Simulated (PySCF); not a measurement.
Level of theory: PySCF with PBE0-D4/def2-TZVP // PBE0-D4/def2-SVP. All species are isolated molecules in the gas phase. One relaxed conformer stands for a flexible species; it need not be the lowest. Delta-SCF ions had no search for a lower state. 

Reference species (SMILES): `COC(OC)(OC)OC` (neutral, multiplicity 1).

The vertical ionisation energy (Delta-SCF) comes out as 9.82 eV and the HOMO–LUMO gap comes out as 9.42 eV.

Changed species: `[SiH3]C([SiH3])([SiH3])[SiH3]` (4 of 4 OCH3 replaced by SiH3; the reference has 0 of 4 OCH3 replaced by SiH3).

### Question
What does the change do to the vertical ionisation energy (Delta-SCF) and HOMO–LUMO gap?

### Answer
the vertical ionisation energy (Delta-SCF) rises by 0.63 eV, to 10.45 eV; the HOMO–LUMO gap decreases by 0.94 eV, to 8.48 eV.
